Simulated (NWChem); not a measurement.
Basis-set convergence for CH$_{3}$NOSi

```xyz
7

C      1.1657    -0.0169     0.0000
N      0.5228    -1.1285     0.0000
Si    -0.9007    -0.0702     0.0000
O      0.3953     1.1101     0.0000
H      2.2577     0.1309     0.0000
H     -1.7322    -0.0143     1.2288
H     -1.7322    -0.0143    -1.2288
```
Charge 0, spin multiplicity 1.

All runs are NWChem calculations. Structure: optimised with PBE0/def2-SVP, a minimum by its harmonic frequencies. It is one conformer; others weren't searched.

Quantity: LUMO energy at the level B3LYP.

B3LYP has NWChem's definition, with VWN1-RPA local correlation. The Pople sets run with spherical d functions. The structure started from a generated list of species.

| basis | functions | LUMO energy (eV) |
|---|---|---|
| STO-3G | 27 | 3.26 |
| 3-21G | 46 | -0.37 |
| cc-pVDZ | 75 | … |
| 6-31+G* | 82 | -1.07 |
| 6-311G** | 98 | … |
| def2-SVPD | 111 | -0.97 |
| aug-cc-pVDZ | 123 | -1.09 |
| def2-TZVP | 148 | … |
| pcseg-2 | 166 | -1.01 |
| def2-TZVPD | 184 | -1.08 |

Problem. What belongs in the gaps?

Solution. 
- cc-pVDZ, LUMO energy (eV): -0.51
- 6-311G**, LUMO energy (eV): -0.78
- def2-TZVP, LUMO energy (eV): -0.92
